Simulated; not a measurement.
`C=C1C[SiH]1[SiH3]` + `O[SiH](O)Br` → `O[SiH](Br)O[SiH3]` + `C=C1C[SiH2]1`  (cleavage of the Si–Si bond)

Computed with an electronic-structure code on PBE0-D4/def2-TZVP structures; ΔE is electronic, products minus reactants. CCSD(T)/CBS adds triple-zeta CCSD(T) − MP2 to the extrapolated MP2 energy (def2 sets, frozen cores). Functionals use def2-TZVPP. B3LYP here is the variant with VWN-RPA as its local correlation; programs differ in this. HSE06 is defined as in plane-wave codes. For Br outer-core shells are correlated without core-valence functions, which leaves a few kJ/mol of doubt a bond. Scalar relativity is left out up to krypton. One conformer a species, not always the lowest.

```json
{"level": "LDA (SPW92)", "ΔE (kJ/mol)": "-67.4", "difference from CCSD(T)/CBS": "26.4"}
{"level": "PBE-D4", "ΔE (kJ/mol)": "-65.3", "difference from CCSD(T)/CBS": "28.5"}
{"level": "BLYP-D4", "ΔE (kJ/mol)": "-87.6", "difference from CCSD(T)/CBS": "6.2"}
{"level": "r2SCAN-D4", "ΔE (kJ/mol)": "-84.2", "difference from CCSD(T)/CBS": "9.6"}
{"level": "B97M-V", "ΔE (kJ/mol)": "-86.8", "difference from CCSD(T)/CBS": "7.0"}
{"level": "PBE0-D4", "ΔE (kJ/mol)": "-74.6", "difference from CCSD(T)/CBS": "19.2"}
{"level": "B3LYP-D4", "ΔE (kJ/mol)": "-93.8", "difference from CCSD(T)/CBS": "0.0"}
{"level": "r2SCANh-D4", "ΔE (kJ/mol)": "-85.9", "difference from CCSD(T)/CBS": "7.9"}
{"level": "r2SCAN0-D4", "ΔE (kJ/mol)": "-88.5", "difference from CCSD(T)/CBS": "5.3"}
{"level": "HSE06-D4", "ΔE (kJ/mol)": "-74.2", "difference from CCSD(T)/CBS": "19.6"}
{"level": "BHLYP-D4", "ΔE (kJ/mol)": "-106.3", "difference from CCSD(T)/CBS": "-12.5"}
{"level": "ωB97X-V", "ΔE (kJ/mol)": "-92.2", "difference from CCSD(T)/CBS": "1.6"}
{"level": "ωB97M-V", "ΔE (kJ/mol)": "-96.0", "difference from CCSD(T)/CBS": "-2.2"}
{"level": "B2PLYP", "ΔE (kJ/mol)": "-96.6", "difference from CCSD(T)/CBS": "-2.8"}
{"level": "PBE-QIDH", "ΔE (kJ/mol)": "-87.4", "difference from CCSD(T)/CBS": "6.4"}
{"level": "PBE", "ΔE (kJ/mol)": "-64.8", "difference from CCSD(T)/CBS": "29.0"}
{"level": "revPBE", "ΔE (kJ/mol)": "-63.3", "difference from CCSD(T)/CBS": "30.5"}
{"level": "BLYP", "ΔE (kJ/mol)": "-86.1", "difference from CCSD(T)/CBS": "7.7"}
{"level": "PBE0", "ΔE (kJ/mol)": "-74.2", "difference from CCSD(T)/CBS": "19.6"}
{"level": "B3LYP", "ΔE (kJ/mol)": "-92.8", "difference from CCSD(T)/CBS": "1.0"}
{"level": "r2SCANh", "ΔE (kJ/mol)": "-85.9", "difference from CCSD(T)/CBS": "7.9"}
{"level": "r2SCAN0", "ΔE (kJ/mol)": "-88.4", "difference from CCSD(T)/CBS": "5.4"}
{"level": "HSE06", "ΔE (kJ/mol)": "-73.8", "difference from CCSD(T)/CBS": "20.0"}
{"level": "BHLYP", "ΔE (kJ/mol)": "-105.6", "difference from CCSD(T)/CBS": "-11.8"}
{"level": "CAM-B3LYP", "ΔE (kJ/mol)": "-100.6", "difference from CCSD(T)/CBS": "-6.8"}
{"level": "LC-ωPBE", "ΔE (kJ/mol)": "-84.8", "difference from CCSD(T)/CBS": "9.0"}
{"level": "RPA@PBE/def2-TZVPP", "ΔE (kJ/mol)": "-95.6", "difference from CCSD(T)/CBS": "-1.8"}
{"level": "HF/def2-SVP", "ΔE (kJ/mol)": "-113.6", "difference from CCSD(T)/CBS": "-19.8"}
{"level": "MP2/def2-SVP", "ΔE (kJ/mol)": "-93.7", "difference from CCSD(T)/CBS": "0.1"}
{"level": "CCSD/def2-SVP", "ΔE (kJ/mol)": "-93.2", "difference from CCSD(T)/CBS": "0.6"}
{"level": "CCSD(T)/def2-SVP", "ΔE (kJ/mol)": "-89.9", "difference from CCSD(T)/CBS": "3.9"}
{"level": "HF/def2-TZVPP", "ΔE (kJ/mol)": "-121.7", "difference from CCSD(T)/CBS": "-27.9"}
{"level": "MP2/def2-TZVPP", "ΔE (kJ/mol)": "-98.0", "difference from CCSD(T)/CBS": "-4.2"}
{"level": "CCSD/def2-TZVPP", "ΔE (kJ/mol)": "-97.6", "difference from CCSD(T)/CBS": "-3.8"}
{"level": "CCSD(T)/def2-TZVPP", "ΔE (kJ/mol)": "-92.9", "difference from CCSD(T)/CBS": "0.9"}
{"level": "HF/def2-QZVPP", "ΔE (kJ/mol)": "-124.5", "difference from CCSD(T)/CBS": "-30.7"}
{"level": "MP2/def2-QZVPP", "ΔE (kJ/mol)": "-99.5", "difference from CCSD(T)/CBS": "-5.7"}
{"level": "SCS-MP2/def2-QZVPP", "ΔE (kJ/mol)": "-105.3", "difference from CCSD(T)/CBS": "-11.5"}
{"level": "HF/CBS(def2)", "ΔE (kJ/mol)": "-124.9", "difference from CCSD(T)/CBS": "-31.1"}
{"level": "MP2/CBS(def2)", "ΔE (kJ/mol)": "-98.9", "difference from CCSD(T)/CBS": "-5.1"}
{"level": "CCSD(T)/CBS", "ΔE (kJ/mol)": "-93.8", "difference from CCSD(T)/CBS": "0"}
```

Question: What do rigid-rotor, harmonic-oscillator terms from PBE0-D4/def2-TZVP frequencies (298.15 K, 1 bar) make of the CCSD(T)/CBS value? (An estimate is asked.)

Answer: the program gave: ΔZPE = -3.0 kJ/mol, ΔH = -97.5 kJ/mol, ΔS = 8 J/(mol·K), ΔG = -99.9 kJ/mol. Modes under 50 cm⁻¹ make the entropy rough.

Largest T1 diagnostic among the species: 0.013.

At CCSD(T), def2-SVP lies +3.9 kJ/mol from the extrapolated value and def2-TZVPP +0.9 kJ/mol. From BLYP to BHLYP (50 % exact exchange), in def2-TZVPP and without D4, ΔE moves by −19.5 kJ/mol. Leaving LDA and LC-ωPBE aside and taking each functional with its dispersion term where it has one, the values spread over 40.9 kJ/mol, from BHLYP-D4 to PBE-D4.

CCSD(T)/CBS has its own doubt, a few kJ/mol and more with outer-core shells, so smaller differences from it don't rank the levels.

Wall times of runs on species here (7 to 13 atoms): BLYP-D4/def2-TZVPP single point (4 runs), 1.4 to 2.3 s each; PBE0-D4/def2-TZVPP single point (4 runs), 2.1 to 3.6 s each; r2SCAN-D4/def2-TZVPP single point (4 runs), 2.8 to 5.5 s each; r2SCANh-D4/def2-TZVPP single point (4 runs), 2.9 to 5.5 s each; MP2/def2-QZVPP single point (4 runs), 21 to 24 s each; PBE0-D4/def2-TZVP vibrational analysis (4 runs), 2 to 3 min each. They ran on 2 to 4 threads of AMD EPYC 7B13 or Arm Neoverse V2 (where recorded). Some hosts were shared, so the times are rough. The program was a development build.
